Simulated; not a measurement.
C₂H₈FNOSn, SMILES `C[NH][SnH]([F])[O]C`. The species carries charge 0 and has multiplicity 1. Correlated methods include outer-core shells of Sn, which these sets cover unevenly. Sn: def2 effective core potential.

```tsv
atom	x (Å)	y (Å)	z (Å)
C1	-0.9008	-1.8248	-1.1505
N2	-0.9527	-0.7056	-0.2234
Sn3	0.5094	-0.4019	1.1040
F4	2.0362	-0.9954	0.0981
O5	0.6587	1.5161	1.3789
C6	0.6453	2.4096	0.2859
H7	0.1250	-1.9669	-1.4943
H8	-1.5100	-1.6059	-2.0331
H9	-1.2476	-2.7772	-0.7292
H10	-1.8843	-0.5364	0.1270
H11	0.5951	-1.1136	2.6417
H12	0.3750	3.4003	0.6618
H13	1.6330	2.4779	-0.1838
H14	-0.0822	2.1239	-0.4831
```

Give the diagnostics of a CCSD(T)/def2-TZVPP run (frozen core). (Best estimate.)

Computed: T1 = 0.0135, largest single amplitude 0.026, largest double 0.012, (T) share of the correlation energy 3.4 %, 10 CCSD cycles. The RHF solution is stable towards an unrestricted one. T1 lies under the customary mark of 0.02 for closed shells.
